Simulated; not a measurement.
Two members of one family (GaMe2(chelate)), computed with an electronic-structure code in the gas phase. Binding counts from free atoms in the multiplicity of their measured ground term, without zero-point energy. A dash marks a value that wasn't run or was left out as unsound. The structures are stationary points that may keep the symmetry of their start.

First: GaMe2(k2-BH4) (singlet, charge 0, r2SCAN-D4/def2-SVP geometry).

```tsv
atom	x (Å)	y (Å)	z (Å)
Ga1	0.0140	-0.1996	-0.1353
C2	-1.5377	-1.3766	0.0160
H3	-1.9269	-1.6474	-0.9786
H4	-2.3433	-0.8984	0.5921
H5	-1.2589	-2.3139	0.5241
C6	1.6828	-0.3690	-1.1378
H7	2.2983	0.5368	-1.0382
H8	1.4833	-0.5444	-2.2068
H9	2.2674	-1.2286	-0.7695
B10	-0.1404	1.6600	1.0594
H11	-1.1325	1.8656	1.7204
H12	0.7683	2.4578	1.0466
H13	-0.5281	1.5171	-0.1606
H14	0.3537	0.5407	1.4682
```

```tsv
level	HOMO (eV)	LUMO (eV)	gap (eV)	vertical IE (eV)	vertical triplet (eV)	binding per atom (eV)
PBE-D4/def2-SVP	-6.82	-1.31	5.52	–	–	3.51
PBE-D4/def2-TZVP	-6.91	-1.38	5.53	9.70	5.46	3.50
r2SCAN-D4/def2-TZVP	-7.16	-1.09	6.08	–	5.61	3.50
PBE0-D4/def2-TZVP	-8.14	-0.53	7.61	10.06	5.90	3.48
ωB97X-V/def2-TZVP	-10.50	1.45	11.95	–	–	3.48
```

Second: GaMe2(acac) (singlet, charge 0, r2SCAN-D4/def2-SVP geometry).

```xyz
23

Ga   -0.708   -1.179    0.820
C    -0.684   -0.892    2.760
H    -0.117    0.020    3.002
H    -0.215   -1.736    3.291
H    -1.705   -0.773    3.158
C    -1.437   -2.635   -0.269
H    -1.341   -2.396   -1.340
H    -2.503   -2.812   -0.054
H    -0.899   -3.579   -0.082
O     1.123   -0.871    0.182
C     1.541    0.145   -0.469
C     3.003    0.125   -0.812
C     0.743    1.236   -0.866
C    -0.636    1.359   -0.605
C    -1.383    2.570   -1.087
O    -1.342    0.501    0.025
H     3.326    1.015   -1.366
H     3.588    0.036    0.118
H     3.219   -0.778   -1.405
H     1.227    2.043   -1.418
H    -0.752    3.266   -1.653
H    -1.817    3.090   -0.218
H    -2.230    2.244   -1.711
```

What does the change do? Estimate second minus first.


| level | Δ HOMO (eV) | Δ LUMO (eV) | Δ gap (eV) | Δ vertical IE (eV) | Δ vertical triplet (eV) | Δ binding per atom (eV) |
| --- | --- | --- | --- | --- | --- | --- |
| PBE-D4/def2-SVP | 1.36 | -1.00 | -2.35 | – | – | 0.94 |
| PBE-D4/def2-TZVP | 1.33 | -1.07 | -2.40 | -1.70 | -2.51 | 0.90 |
| r2SCAN-D4/def2-TZVP | 1.37 | -1.22 | -2.58 | – | -2.68 | 0.82 |
| PBE0-D4/def2-TZVP | 1.45 | -1.04 | -2.49 | -1.76 | -2.87 | 0.84 |
| ωB97X-V/def2-TZVP | 1.60 | -0.89 | -2.49 | – | – | 0.81 |

Cost: 22 timed runs behind this (inputs of 14 to 23 atoms) took 2 to 13 s of wall time each (median 4.5 s), on 2 threads of AMD EPYC 7R13, plus one NVIDIA H100 GPU for 11 of the runs. Of these: PBE-D4/def2-SVP single point (2 runs), 2 to 3 s each on 2 threads, plus one NVIDIA H100 GPU for one of the runs; PBE0-D4/def2-TZVP single point (6 runs), 3.2 to 11 s each on 2 threads, plus one NVIDIA H100 GPU for 3 of the runs; r2SCAN-D4/def2-TZVP single point (4 runs), 4.5 to 13 s each on 2 threads, plus one NVIDIA H100 GPU for 2 of the runs; r2SCAN-D4/def2-SVP relaxation (2 runs), 11 to 13 s each on 2 threads, plus one NVIDIA H100 GPU for one of the runs. The times give a sense of scale, and aren't a controlled comparison. The hosts and some GPUs were shared with other jobs. The program was a development build.
